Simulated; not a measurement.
Redistribution: C2H3IO + C2H6O → C2H4O2 + C2H5I

Species: C2H3IO (acetyl iodide) `CC(=O)I`, singlet; C2H6O (ethanol) `CCO`, singlet; C2H4O2 (acetic acid) `CC(=O)O`, singlet; C2H5I (iodoethane) `CCI`, singlet. The partners trade I for OH; both sit on C, so the bond types are kept.

Shapes, held fixed at every level: PBE0-D4/def2-TZVP. Flexible molecules stand in one conformer, not always the lowest. Programs: an electronic-structure code. The zero-point and thermal change to 298 K, harmonic and unscaled (PBE0-D4/def2-TZVP), is +1.6 kJ/mol.

**What was measured.** Tabulated heats of formation (Active Thermochemical Tables, CRC Handbook of Chemistry and Physics): C2H3IO -126.4 (CRC); C2H6O -234.6 (ATcT); C2H4O2 -432.2 (CRC); C2H5I -7.1 (ATcT) kJ/mol, which give ΔH(298 K) = -78.3 kJ/mol.

| level | kind | ΔH (kJ/mol) | computed − measured |
| --- | --- | --- | --- |
| HF/def2-SVP | Hartree–Fock | -104.2 | -25.9 |
| HF/def2-TZVPP | Hartree–Fock | -97.3 | -19.0 |
| r2SCAN-D4/def2-TZVPP | meta-GGA | -72.5 | +5.8 |
| B3LYP-D4/def2-TZVPP | global hybrid | -71.5 | +6.8 |
| B2PLYP/def2-TZVPP | double hybrid | -75.7 | +2.6 |
| MP2/def2-SVP | perturbation theory | -85.4 | -7.1 |
| CCSD(T)/def2-SVP | coupled cluster or CI | -84.1 | -5.8 |
| CCSD(T)/def2-TZVPP | coupled cluster or CI | -80.6 | -2.3 |

Nearest: CCSD(T)/def2-TZVPP (-2.3); farthest: HF/def2-SVP (-25.9). 6 of 8 levels lie within 10 kJ/mol. The heats of C2H3IO come from older tables and can be uncertain by 10 kJ/mol or more. For atoms past krypton def2 sets carry core potentials with scalar relativity. Outer-core shells of I are correlated, in sets that cover them unevenly.

Time and hardware: 24 timed runs behind this (inputs of 7 to 9 atoms) took 1.3 to 68 s of wall time each (median 3 s), on 2 to 4 threads of Arm Neoverse V1 or Arm Neoverse V2 (where recorded). Of these: CCSD(T)/def2-SVP single point (4 runs), 1.3 to 3 s each; PBE0-D4/def2-TZVP vibrational analysis (4 runs), 43 to 63 s each. The times give a sense of scale, and aren't a controlled comparison. Some hosts were shared with other jobs. The program was a development build.
